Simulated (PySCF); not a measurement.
CH2N, charge -1, singlet, geometry from GFN2-xTB (a state made from the parent by changing its charge) (in this run its highest filled SCF level lies above zero, so its values depend strongly on the basis, on diffuse functions most of all). Base run: BLYP/def2-SVP (PySCF).

Input for PySCF:
```python
from pyscf import gto, scf, dft

mol = gto.Mole()
mol.atom = '''
    C    -0.45183681    0.10092825    0.01790786
    N     0.72065463   -0.16097496   -0.02856204
    H    -1.37137547   -0.66351356    0.09251009
    H    -0.96218607    1.18476876   -0.00002295
'''
mol.basis = 'def2-svp'
mol.charge = -1
mol.verbose = 4
mol.build()

mf = dft.RKS(mol)
mf.xc = 'blyp'
mf.kernel()
```

Variants of this job, named by their change:

```json
[
 {"change": "base", "ΔE vs base (µEh)": "0.0", "fitting functions": "-"},
 {"change": "auxbasis = cc-pvtz-jkfit", "ΔE vs base (µEh)": "-56.3", "fitting functions": "218"},
 {"change": "auxbasis = default (with mf = mf.density_fit())", "ΔE vs base (µEh)": "-184", "fitting functions": "120"},
 {"change": "auxbasis = even-tempered beta=1.6", "ΔE vs base (µEh)": "-4.6", "fitting functions": "432"},
 {"change": "auxbasis = def2-tzvp-ri", "ΔE vs base (µEh)": "-114", "fitting functions": "182"},
 {"change": "auxbasis = def2-universal-jfit", "ΔE vs base (µEh)": "-184", "fitting functions": "120"},
 {"change": "auxbasis = def2-svp-ri", "ΔE vs base (µEh)": "-5127", "fitting functions": "124"},
 {"change": "auxbasis = cc-pvqz-jkfit", "ΔE vs base (µEh)": "-37.0", "fitting functions": "314"},
 {"change": "auxbasis = even-tempered beta=2.0", "ΔE vs base (µEh)": "-31.0", "fitting functions": "290"},
 {"change": "auxbasis = even-tempered beta=3.0", "ΔE vs base (µEh)": "-259", "fitting functions": "194"}
]
```

A fitting set is made for a task (jfit for Coulomb, jkfit for Coulomb and exchange, ri for correlation) and for a family of orbital bases.
